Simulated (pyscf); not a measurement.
Optimised with ωB97X-D3(BJ)/def2-SVP in PySCF. MP2 and CC: frozen core, UHF for open shells. ΔMP2 is the change of the MP2 total energy from the triple- to the quadruple-zeta basis. Singlets are restricted, triplets unrestricted.

Singlet (Å):
```xyz
7

F      0.2555    -1.3786    -0.6514
C      0.3398    -0.3557    -1.5291
O      0.2853     0.7286    -0.8343
Si     0.1321     0.8470     0.9031
H      1.3105     0.2107     1.5376
H      0.1145     2.3084     1.1349
H     -1.1412     0.2154     1.3223
```

Triplet (Å):
```xyz
7

F     -2.7991    -0.6393    -1.3418
C     -1.7930    -0.3992    -0.5081
O     -1.2128     0.7956    -0.4414
Si     0.3258     1.0724    -1.1379
H      0.5417     2.5352    -1.0322
H      0.3035     0.6197    -2.5537
H      1.3510     0.3247    -0.3654
```

### Question
For these two minima of `[F][C][O][SiH3]`, which spin state lies lower at CCSD(T)/def2-TZVPP + ΔMP2(QZVPP), and by how much (electronic energies)?

### Answer
The singlet, by 227.9 kJ/mol. Zero-point energy shifts E(triplet) − E(singlet) by -1.8 kJ/mol. Other isomers of F–C:–O–SiH₃ [singlet] were not searched in full and may lie lower. 

E(triplet) − E(singlet) by level (kJ/mol):

```json
[
 {"level": "ωB97X-D3(BJ)/def2-TZVP", "gap": "+223.5"},
 {"level": "PBE/def2-TZVP", "gap": "+206.2"},
 {"level": "r²SCAN/def2-TZVP", "gap": "+182.7"},
 {"level": "B3LYP-D3(BJ)/def2-TZVP", "gap": "+210.7"},
 {"level": "PBE0-D3(BJ)/def2-TZVP", "gap": "+195.0"},
 {"level": "M06-2X/def2-TZVP", "gap": "+214.7"},
 {"level": "ωB97M-D3(BJ)/def2-TZVP", "gap": "+239.6"},
 {"level": "HF/def2-TZVP", "gap": "+127.3"},
 {"level": "MP2/def2-QZVPP", "gap": "+222.0"},
 {"level": "CCSD/def2-TZVPP", "gap": "+214.7"},
 {"level": "CCSD(T)/def2-TZVPP", "gap": "+224.3"},
 {"level": "CCSD(T)/def2-TZVPP + ΔMP2(QZVPP)", "gap": "+227.9"}
]
```

The triplet is the lowest one reached from the SCF start used. The CCSD(T) − MP2 part came from the unnamed code, without density fitting, on the same reference.
